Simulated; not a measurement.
The mendelevium ion Md52+, 49 electrons, occupied as [Kr] 4d10 4f3 (the NIST ground configuration).

All-electron calculation, non-relativistic Kohn-Sham, TPSS, spin-polarised, spherical densities, point nucleus; open shells are filled with parallel spins first (spin-orbit coupling, left out, can overturn this in heavy ions); meta-GGA in the generalised Kohn-Sham scheme; relativity is left out, which matters for an element this heavy. Program: a radial shooting solver on a logarithmic mesh with Libxc functionals.

Energy parts (eV):
| part | energy |
|---|---|
| total | -821454.59 |
| kinetic | 821372.19 |
| electron-nucleus | -1815853.98 |
| Hartree | 183960.57 |
| exchange-correlation | -10933.36 |

Orbitals (lengths in bohr, moments of r in powers of bohr):
orbital  occ.  eigenvalue (eV)  <1/r>
1s down     1        -124506.3  100.5
1s up       1        -124506.3  100.5
2s up       1        -24060.17  23.92
2s down     1        -24059.87  23.92
2p up       3        -23421.40  23.96
2p down     3        -23421.22  23.96
3s up       1        -8041.237  9.598
3s down     1        -8033.412  9.605
3p up       3        -7731.380  9.558
3p down     3        -7724.309  9.566
3d up       5        -7158.400  9.495
3d down     5        -7153.282  9.501
4s up       1        -3654.911  4.740
4s down     1        -3648.423  4.732
4p up       3        -3507.892  4.685
4p down     3        -3501.070  4.677
4d up       5        -3241.050  4.584
4d down     5        -3233.271  4.575
4f up       3        -2896.811  4.424
4f down     0        -2886.654  4.418

The highest occupied level is 4f up at -2896.8 eV. For comparison, the ionisation energy in NIST's Atomic Spectra Database is 2860 eV (theoretical). In exact Kohn-Sham theory the highest level is minus the ionisation energy, but local and semilocal functionals leave it too shallow, through self-interaction and a potential that decays too fast; potentials with the right tail come closer. Virial ratio -V/T = 2.00010. The electron density at the nucleus is 7.458e+05 e/bohr^3.

Cost: the calculation behind this took 0.16 s (wall time) on one thread (processor not recorded).
